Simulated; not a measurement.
Reactions of CH₇ClGeSi (`[CH3][GeH2][SiH2]Cl`).

Gas-phase electronic energies from the program, PBE0-D4/def2-TZVP geometries. CCSD(T)/CBS adds triple-zeta CCSD(T) − MP2 to the extrapolated MP2 energy (def2 sets, frozen cores). This one scheme is used for every species. Double bonds are as drawn, so ΔE can hold a change between cis and trans. Functionals use def2-TZVPP. For Br, Ge outer-core shells are correlated without core-valence functions, which leaves a few kJ/mol of doubt a bond. Scalar relativity is left out up to krypton. Each species was taken in one conformer, which may not be the lowest. Close contacts that the SMILES don't draw, and that count in the energies: Br···B 2.32 Å in `BCBr`.

```tsv
reaction	ωB97X-V (eV)
`[CH3][GeH2][SiH2]Cl` + H₂ → `[CH3][GeH3]` + `[SiH3]Cl`	-0.08
`[CH3][GeH2][SiH2]Cl` + CH₄ → `C[SiH2][GeH2][CH3]` + HCl	1.06
`[CH3][GeH2][SiH2]Cl` + `[CH3][GeH]([SiH3])[PH2]` → `[CH3][GeH2][SiH2]P` + `[CH3][GeH]([SiH3])[Cl]`	0.16
`[CH3][GeH2][SiH2]Cl` + `BCBr` → `[CH3][GeH2][CH2]Br` + `B[SiH2]Cl`	0.68
`[CH3][GeH2][SiH2]Cl` + NH₃ → `[NH2][GeH2][SiH2]Cl` + CH₄	-0.11
`[CH3][GeH2][SiH2]Cl` + `O[SiH2]F` → `O[SiH](F)[SiH2]Cl` + `[CH3][GeH3]`	0.24
`[CH3][GeH2][SiH2]Cl` + `S[SiH2]Cl` → `Cl[SiH2]S[SiH2]Cl` + `[CH3][GeH3]`	-0.53
`[CH3][GeH2][SiH2]Cl` + `C[SiH2]N[SiH2]O` → `C[SiH2][GeH2][CH3]` + `O[SiH2]N[SiH2]Cl`	-0.12
`[CH3][GeH2][SiH2]Cl` → `ClC[SiH2][GeH3]`	1.58
`[CH3][GeH2][SiH2]Cl` + `O/C=C(/O)[CH2][AlH2]` → `O/C=C(\O)[SiH2]Cl` + `[CH3][GeH2][CH2][AlH2]`	-0.22
```

(1) Give the CCSD(T)/CBS values in the same order. (An estimate is asked.)

Largest T1 diagnostic: 0.013, for `O/C=C(/O)[CH2][AlH2]`.

Results:

(1) The calculation gave: -0.03, 1.05, 0.20, 0.73, -0.07, 0.30, -0.54, -0.13, 1.62, -0.32 eV.

Wall-clock times of runs on species here (2 to 14 atoms): PBE0-D4/def2-TZVPP single point (25 runs), 0.05 to 23 s each on 2 to 4 threads, plus one NVIDIA H100 GPU for 2 of the runs; PBE0-D4/def2-TZVP vibrational analysis (13 runs), 0.15 s to 3.9 min each on 2 to 4 threads. They ran on various AMD EPYC, Arm Neoverse and Intel Xeon processors (where recorded). Some hosts and some GPUs were shared, so the times are rough. The program was a development build.
